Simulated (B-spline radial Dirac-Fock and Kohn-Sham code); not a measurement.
Calculated with a radial B-spline solver, using ΔSCF Dirac-Fock with Breit, self-energy and vacuum polarisation, finite nucleus, configuration average. Correlation and solid-state effects are left out.

**Question.** Identify the element and charge state from the binding energies below (tabulated ground configuration; the least bound level is included).

```csv
level,binding energy (eV)
L2,22913.8
M2,7125.0
N1,3188.8
N3,2751.8
N4,2488.5
N5,2435.4
"N6,7",2129.4
```

**Answer.** U⁴⁴⁺: Z = 92 with 48 electrons, [Kr] 4d10 4f2.
